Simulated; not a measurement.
Program: an electronic-structure code.

Input file:

```yaml
crystal:
  periodic: [false, false, false]
  atoms:
    - { symbol: O, position_ang: [-0.732661, 1.52012, -0.30241] }
    - { symbol: C, position_ang: [0.059177, 0.897858, 0.440763] }
    - { symbol: Si, position_ang: [0.358127, -0.992088, 0.046071] }
    - { symbol: F, position_ang: [-0.662855, -0.958439, -1.223722] }
    - { symbol: H, position_ang: [-1.109016, 0.937181, -1.013775] }
    - { symbol: H, position_ang: [0.488638, 1.528652, 1.239369] }
    - { symbol: H, position_ang: [1.76721, -1.152476, -0.36336] }
    - { symbol: H, position_ang: [-0.168611, -1.780798, 1.177064] }
total_charge: 1
basis:
  gaussian: { orbitals: def2-SVP }
hamiltonian:
  xc: pbe0
neb:
  order_check: false
  images: 0
  f_tol: 0.05
  max_iterations: 8
  optimiser: fire
  climbing: true
  final_atoms:
    - { symbol: O, position_ang: [-0.16434732, 1.74898387, 0.58567688] }
    - { symbol: C, position_ang: [-0.39211549, 0.80652383, -0.21117462] }
    - { symbol: Si, position_ang: [0.24168383, -1.05128763, -0.13615866] }
    - { symbol: F, position_ang: [-0.46767779, -1.66550884, -1.43073548] }
    - { symbol: H, position_ang: [0.40534076, 1.54138556, 1.35724018] }
    - { symbol: H, position_ang: [-1.04194532, 1.13460968, -1.0458146] }
    - { symbol: H, position_ang: [1.71255378, -0.94025666, -0.25980257] }
    - { symbol: H, position_ang: [-0.29348346, -1.5744398, 1.14076889] }
  initial_path:
    images:
      - { positions_ang: [[-0.732661, 1.52012, -0.30241], [0.059177, 0.897858, 0.440763], [0.358127, -0.992088, 0.046071], [-0.662855, -0.958439, -1.223722], [-1.109016, 0.937181, -1.013775], [0.488638, 1.528652, 1.239369], [1.76721, -1.152476, -0.36336], [-0.168611, -1.780798, 1.177064]] }
      - { positions_ang: [[-0.78140316, 1.50896941, -0.20130942], [0.07497341, 0.90354701, 0.37706283], [0.36416098, -0.99652625, 0.03559422], [-0.4683791, -0.97285815, -1.30060274], [-1.24107133, 0.92385018, -0.77084088], [0.58406541, 1.55156677, 1.01701653], [1.76424883, -1.17253768, -0.20826536], [-0.29658605, -1.74600128, 1.05134482]] }
      - { positions_ang: [[-0.83014532, 1.49781883, -0.10020884], [0.09076983, 0.90923601, 0.31336267], [0.37019497, -1.0009645, 0.02511744], [-0.27390319, -0.9872773, -1.37748348], [-1.37312667, 0.91051936, -0.52790675], [0.67949282, 1.57448155, 0.79466405], [1.76128766, -1.19259937, -0.05317073], [-0.4245611, -1.71120456, 0.92562564]] }
      - { positions_ang: [[-0.87888747, 1.48666824, 0.00089174], [0.10656624, 0.91492502, 0.2496625], [0.37622895, -1.00540276, 0.01464066], [-0.07942729, -1.00169646, -1.45436422], [-1.505182, 0.89718853, -0.28497263], [0.77492023, 1.59739632, 0.57231158], [1.75832649, -1.21266105, 0.10192391], [-0.55253615, -1.67640784, 0.79990647]] }
      - { positions_ang: [[-0.92762963, 1.47551765, 0.10199232], [0.12236266, 0.92061403, 0.18596234], [0.38226293, -1.00984101, 0.00416388], [0.11504861, -1.01611561, -1.53124496], [-1.63723733, 0.88385771, -0.04203851], [0.87034763, 1.62031109, 0.3499591], [1.75536532, -1.23272274, 0.25701854], [-0.6805112, -1.64161112, 0.67418729]] }
      - { positions_ang: [[-0.97637179, 1.46436706, 0.2030929], [0.13815907, 0.92630303, 0.12226217], [0.38829692, -1.01427926, -0.0063129], [0.30952452, -1.03053476, -1.6081257], [-1.76929267, 0.87052689, 0.20089562], [0.96577504, 1.64322586, 0.12760663], [1.75240415, -1.25278442, 0.41211318], [-0.80848624, -1.60681441, 0.54846811]] }
      - { positions_ang: [[-0.81396689, 1.52129043, 0.2796097], [0.03210416, 0.90234719, 0.05557481], [0.3589743, -1.02168093, -0.03228206], [0.15408406, -1.15752958, -1.57264766], [-1.33436598, 1.00469862, 0.43216453], [0.56423097, 1.54150263, -0.10707762], [1.74443408, -1.19027887, 0.27773003], [-0.70548569, -1.60033948, 0.66692827]] }
      - { positions_ang: [[-0.651562, 1.57821379, 0.35612649], [-0.07395075, 0.87839135, -0.01111255], [0.32965168, -1.02908261, -0.05825121], [-0.0013564, -1.28452439, -1.53716961], [-0.8994393, 1.13887036, 0.66343344], [0.1626869, 1.43977939, -0.34176187], [1.736464, -1.12777332, 0.14334688], [-0.60248513, -1.59386456, 0.78538842]] }
      - { positions_ang: [[-0.48915711, 1.63513715, 0.43264329], [-0.18000566, 0.85443551, -0.07779991], [0.30032906, -1.03648428, -0.08422036], [-0.15679686, -1.41151921, -1.50169157], [-0.46451261, 1.27304209, 0.89470235], [-0.23885717, 1.33805615, -0.57644611], [1.72849393, -1.06526777, 0.00896373], [-0.49948457, -1.58738964, 0.90384858]] }
      - { positions_ang: [[-0.32675221, 1.69206051, 0.50916008], [-0.28606057, 0.83047967, -0.14448727], [0.27100644, -1.04388595, -0.11018951], [-0.31223732, -1.53851403, -1.46621352], [-0.02958593, 1.40721382, 1.12597126], [-0.64040125, 1.23633291, -0.81113036], [1.72052385, -1.00276222, -0.12541942], [-0.39648401, -1.58091472, 1.02230873]] }
      - { positions_ang: [[-0.16434732, 1.74898387, 0.58567688], [-0.39211549, 0.80652383, -0.21117462], [0.24168383, -1.05128763, -0.13615866], [-0.46767779, -1.66550884, -1.43073548], [0.40534076, 1.54138556, 1.35724018], [-1.04194532, 1.13460968, -1.0458146], [1.71255378, -0.94025666, -0.25980257], [-0.29348346, -1.5744398, 1.14076889]] }
```

Run as:

```bash
$ dft run input.yaml --threads 1 --pin off --max-ram 2048MiB --backend cpu --events-out ev --progress --plain --runs-dir out
```

**Question.** What does the program answer?

**Answer.** The input was rejected before any iteration.

```
Error: 2 input errors — fix all and re-run
  1. invalid value for `neb.images`: must be ≥ 1; got 0
  2. invalid value for `neb.initial_path`: its number of entries is 11 where neb.images is 0 — a listed band holds both endpoints and every movable image in path order, neb.images + 2 = 2 entries, and is never re-spaced: set neb.images to 9, or list 2 entries
```

Run time: the PBE0/def2-SVP path search behind this (8 atoms in its input) lasted 0.03 s of wall time on one thread of Intel Xeon Platinum 8559C (Emerald Rapids). The host was shared with other jobs. The program was a development build.
